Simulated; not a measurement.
Program: an electronic-structure code. Geometries: PBE0-D4/def2-TZVP. ΔE: electronic, gas phase. CCSD(T)/CBS adds triple-zeta CCSD(T) − MP2 to the extrapolated MP2 energy (def2 sets, frozen cores). DFT in def2-TZVPP. B3LYP here is the variant with VWN-RPA as its local correlation; programs differ in this. For Ge outer-core shells are correlated without core-valence functions, which leaves a few kJ/mol of doubt a bond. Scalar relativity is left out up to krypton. One conformer a species, not always the lowest.

Consider the formal exchange of groups at the Si–O bond: `C[SiH](O)O[SiH3]` + `[OH][GeH3]` → `C[SiH](O)[GeH2][OH]` + silanol.

| level | ΔE (kJ/mol) | difference from CCSD(T)/CBS |
| --- | --- | --- |
| PBE-D4 | 108.8 | -22.6 |
| r2SCAN-D4 | 129.3 | -2.1 |
| PBE0-D4 | 118.6 | -12.8 |
| B3LYP-D4 | 130.9 | -0.5 |
| ωB97X-V | 131.4 | 0.0 |
| ωB97M-V | 133.7 | 2.3 |
| B2PLYP | 134.6 | 3.2 |
| PBE | 108.1 | -23.3 |
| r2SCAN | 129.1 | -2.3 |
| PBE0 | 118.1 | -13.3 |
| B3LYP | 130.0 | -1.4 |
| HF/def2-TZVPP | 158.2 | 26.8 |
| MP2/def2-TZVPP | 136.4 | 5.0 |
| SCS-MP2/def2-TZVPP | 139.9 | 8.5 |
| CCSD/def2-TZVPP | 136.4 | 5.0 |
| CCSD(T)/def2-TZVPP | 133.2 | 1.8 |
| HF/def2-QZVPP | 161.2 | 29.8 |
| MP2/def2-QZVPP | 136.4 | 5.0 |
| SCS-MP2/def2-QZVPP | 140.3 | 8.9 |
| HF/CBS(def2) | 161.6 | 30.2 |
| MP2/CBS(def2) | 134.6 | 3.2 |
| CCSD/CBS(def2) | 134.6 | 3.2 |
| CCSD(T)/CBS | 131.4 | 0 |

Largest T1 diagnostic among the species: 0.012.

In def2-TZVPP, CCSD(T) changes the Hartree–Fock value by −25.0 kJ/mol (the triples alone add −3.2 kJ/mol) and MP2 changes it by −21.8 kJ/mol. From PBE to PBE0 (25 % exact exchange), in def2-TZVPP and without D4, ΔE moves by +10.0 kJ/mol.

CCSD(T)/CBS has its own doubt, a few kJ/mol and more with outer-core shells, so smaller differences from it don't rank the levels.

Wall-clock times of runs on species here (6 to 13 atoms): PBE-D4/def2-TZVPP single point (4 runs), 0.4 to 5.5 s each on 2 to 4 threads, plus one NVIDIA H100 GPU for 2 of the runs; CCSD(T)/def2-QZVPP single point, 29 s on 4 threads. They ran on AMD EPYC 7R13 or Intel Xeon 6975P-C (where recorded). Some hosts and some GPUs were shared, so the times are rough. The program was a development build.
